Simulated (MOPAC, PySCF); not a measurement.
C10H12Si, SMILES `c1c(C(C=C)=C)cccc1[SiH3]` (C–C–C–C torsion 171°, C–C–C–C torsion 126°), neutral singlet in the gas phase. 

Cartesian coordinates (Å):
```xyz
23

C      3.2586     0.2296    -0.3451
C      2.7968     0.3324     0.9106
C      1.3865     0.3209     1.3291
C      1.0709     0.2415     2.6384
C      0.3107     0.3782     0.2981
C      0.2685     1.4162    -0.6494
C     -0.7667     1.4822    -1.5814
C     -1.7707     0.5095    -1.5893
C     -1.7521    -0.5448    -0.6607
Si    -3.0740    -1.8830    -0.6828
C     -0.7035    -0.5903     0.2748
H      2.5888     0.1352    -1.2032
H      4.3322     0.2274    -0.5476
H      3.5185     0.4065     1.7322
H      0.0319     0.2403     2.9748
H      1.8499     0.1832     3.4034
H      1.0457     2.1829    -0.6399
H     -0.7954     2.3017    -2.3039
H     -2.5758     0.5762    -2.3263
H     -3.5551    -2.1638     0.7019
H     -4.2191    -1.4316    -1.5254
H     -2.5415    -3.1593    -1.2476
H     -0.6564    -1.4008     1.0077
```
Charge 0, multiplicity 1.

All levels are single points at this geometry (B3LYP-D3(BJ)/def2-SVP); Pople sets use spherical d functions. Orbital energies aren't observables, and empty levels follow the basis.

| level | HOMO (eV) | LUMO (eV) | gap (eV) | dipole (D) | vertical IE, Delta-SCF (eV) |
|---|---|---|---|---|---|
| B3LYP-D3(BJ)/def2-TZVP in PySCF | -6.46 | -1.32 | 5.14 | 0.94 | 8.18 |
| PBE-D3(BJ)/def2-TZVP in PySCF | -5.75 | -2.04 | 3.70 | 0.97 | – |
| B3LYP/3-21G in PySCF | -6.20 | -0.83 | 5.38 | 0.86 | – |
| B3LYP/6-31G* in PySCF | -6.14 | -0.86 | 5.28 | 0.95 | 7.93 |
| B3LYP/LANL2DZ in PySCF | -6.32 | -1.08 | 5.23 | 0.72 | – |
| BP86/6-31G* in PySCF | -5.51 | -1.72 | 3.78 | 0.98 | – |
| M06-2X/6-31G* in PySCF | -7.49 | 0.10 | 7.59 | 0.84 | – |
| SVWN5/6-31G* in PySCF | -5.58 | -1.82 | 3.75 | 0.93 | – |
| HF/3-21G in PySCF | -8.44 | 2.98 | 11.42 | 0.95 | – |
| HF/6-31G* in PySCF | -8.32 | 3.01 | 11.34 | 0.97 | – |
| AM1 in MOPAC | -9.04 | 0.11 | 9.15 | 0.21 | – |
| PM3 in MOPAC | -9.03 | 0.03 | 9.06 | 0.17 | – |
| PM7 in MOPAC | -9.22 | -0.14 | 9.08 | 0.36 | – |
